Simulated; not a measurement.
Values are calculated unless marked as measured or tabulated.
Species: the astatine ion At4+. Configuration: [Hg] 6p1. Code: a radial shooting solver on a logarithmic mesh with Libxc functionals. Model: Dirac Kohn-Sham, exchange-only B88, spin-unpolarised, spherical densities, finite nucleus; open shells fill j = l - 1/2 first; Fermi nuclear charge, rms radius 5.5391 fm.

Normalised radial functions P(r) = r R(r) (large component), r in bohr:

r,5s1/2
0.001941,0.1667
0.002609,0.1955
0.003536,0.2236
0.004755,0.2441
0.006393,0.2499
0.008595,0.2297
0.01165,0.1682
0.01566,0.0586
0.02105,-0.0968
0.02853,-0.2703
0.03836,-0.3774
0.05158,-0.3214
0.06935,-0.0434
0.09398,0.3615
0.1264,0.5416
0.1699,0.1974
0.2284,-0.4912
0.3096,-0.7607
0.4162,-0.0835
0.5595,0.9556
0.7523,1.3635
1.02,0.9457
1.371,0.3743
1.843,0.0819
2.498,0.0082
3.358,0.0003
4.515,0.0000
6.07,0.0000

5s1/2: eigenvalue -225.83 eV, 4 radial nodes at r = 0.0177, 0.0717, 0.186, 0.426 bohr, <r> = 0.789 bohr, 90 % of the charge inside 1.12 bohr.

Cost: the calculation behind this took 0.22 s of wall time on one thread (processor not recorded).
